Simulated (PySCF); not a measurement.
Several orderings of computed values.

Each SMILES stands for a single optimised conformer of the isolated species, non-relativistic unless stated. Electronic properties by PySCF.

The conformers computed, where there is a choice (atom-mapped SMILES and torsion angles):
- `[CH2:1]=[CH:2][PH:3][CH3:4]`: C1–C2–P3–C4 121°
- `[CH3:1][CH2:2][C:3](=[O:4])[CH2:5][C@H:6]([CH3:7])[F:8]`: C1–C2–C3–O4 -1°, C2–C3–C5–C6 -95°, C3–C5–C6–C7 -173°
- `[F:1][C:2]([F:3])([F:4])[S:5][c:6]1[cH:7][cH:8][cH-:9][cH:10]1`: F1–C2–S5–C6 62°, C2–S5–C6–C7 92°
- `[CH3:1][C@@:2]([CH:3]=[O:4])([CH2:5][C:6]#[N:7])[SiH2:8][NH2:9]`: C1–C2–C3–O4 -34°, C1–C2–C5–C6 62°, C1–C2–Si8–N9 59°, H–N9–Si8–C2 179°, H–N9–Si8–C2 33°
- `[CH3:1][O:2][C@H:3]1[CH2:4][C@@:5]([CH3:6])([F:7])[CH2:8]1`: C1–O2–C3–C4 -179°
- `[CH3:1][S:2](=[O:3])(=[O:4])[O:5][CH2:6][C:7](=[O:8])[C:9]([F:10])([F:11])[F:12]`: C1–S2–O5–C6 93°, S2–O5–C6–C7 36°, O5–C6–C7–O8 82°, C6–C7–C9–F10 161°
- `[CH3:1][C:2]#[C:3]/[CH:4]=[C:5](/[CH:6]=[O:7])[C:8](=[O:9])[OH:10]`: C4–C5–C6–O7 0°, C4–C5–C8–O9 0°, H–O10–C8–C5 180°
- `[CH3:1][Si:2]([CH3:3])([CH3:4])/[CH:5]=[P:6]\[C:7]([F:8])([F:9])[F:10]`: C1–Si2–C5–P6 -46°, C5–P6–C7–F8 -46°

The conformers of `C[C@H]1CC[SiH2]/C(=C\Cl)C1`, `C#CC1(C=C)CCCC1` and `N#CC[C@@H]1C=CCC[Si@H]1Cl` aren't listed.

(1) Rank by smallest rotational constant, highest first (GFN2-xTB).
A. `FC(F)(F)Sc1cc[cH-]c1`
B. `C=CPC`
C. `CCC(=O)C[C@H](C)F`
D. `CO[C@H]1C[C@@](C)(F)C1`
E. `C[C@@](C=O)(CC#N)[SiH2]N`

(2) Rank by dipole moment, highest first (PBE0/pcSseg-1 at GFN2-xTB geometries).
A. `CS(=O)(=O)OCC(=O)C(F)(F)F`
B. `C=CPC`
C. `CO[C@H]1C[C@@](C)(F)C1`
D. `C[C@@H](CC(=O)CC)F`
E. `O=C/C(C(=O)O)=C/C#CC`

(3) Rank by HOMO energy, highest first (PBE0/pcSseg-1 at GFN2-xTB geometries).
A. `C1(/[SiH2]CC[C@@H](C1)C)=C/Cl`
B. `C[C@@](C=O)(CC#N)[SiH2]N`
C. `C[Si](C)(C)/C=P\C(F)(F)F`
D. `C[C@H](F)CC(=O)CC`
E. `CS(=O)(=O)OCC(=O)C(F)(F)F`
F. `CC#C/C=C(/C=O)C(=O)O`

(4) Give the two extremes of that set in hartree.

(5) Rank by HOMO–LUMO gap, highest first (PBE0/pcSseg-1 at GFN2-xTB geometries).
A. `N#CC[C@@H]1C=CCC[Si@H]1Cl`
B. `C[C@@](C=O)(CC#N)[SiH2]N`
C. `O=S(=O)(OCC(=O)C(F)(F)F)C`
D. `C[Si](C)(C)/C=P\C(F)(F)F`
E. `CO[C@H]1C[C@@](C)(F)C1`
F. `C#CC1(C=C)CCCC1`
G. `CC#C/C=C(/C=O)C(=O)O`

(6) Give the two extremes of that set in kcal/mol.

Results:

(1) B (3.110 GHz), D (1.113 GHz), C (0.974 GHz), E (0.847 GHz), A (0.686 GHz).

(2) A (5.68 D), E (3.29 D), C (2.61 D), D (2.42 D), B (1.22 D).

(3) A (-7.08 eV), D (-7.25 eV), F (-7.49 eV), B (-7.66 eV), C (-7.97 eV), E (-8.09 eV).

(4) `CS(=O)(=O)OCC(=O)C(F)(F)F`: -0.297 Eh; `C[C@H]1CC[SiH2]/C(=C\Cl)C1`: -0.260 Eh.

(5) E (8.63 eV), F (7.81 eV), A (7.49 eV), C (6.76 eV), B (6.27 eV), D (5.57 eV), G (4.68 eV).

(6) `CC#C/C=C(/C=O)C(=O)O`: 108 kcal/mol; `CO[C@H]1C[C@@](C)(F)C1`: 199 kcal/mol.

Cost: 11 timed runs behind this (PBE0/pcSseg-1 NMR shielding; inputs of 11 to 22 atoms) needed 6.8 s to 2.7 min of wall time each (median 59 s), on one thread of various Arm Neoverse and Intel Xeon processors (where recorded). Some hosts were shared with other jobs, which can slow a run.
